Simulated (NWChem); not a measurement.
```csv
,SMILES,formula,geometry optimised at
A,[I][SnH]([I])[I],SnHI3,PBE-D3(BJ)/def2-SVP
B,COC=C(F)F,C3H4F2O,PBE-D3(BJ)/def2-SVP
C,[NH2][Ge]([OH])([OH])[F],GeNH4O2F,PBE0/def2-SVP
D,[NH3]->[Au][S]C,CH6AuNS,PBE0/def2-SVP
```

Rank by dipole moment, lowest first, as NWChem gives it at LDA (Slater exchange, VWN5)/def2-SVP; def2 core potentials past Kr. Flexible species stand in one conformer each, which need not be the lowest.

A (1.16 D), C (1.61 D), B (2.36 D), D (7.01 D)
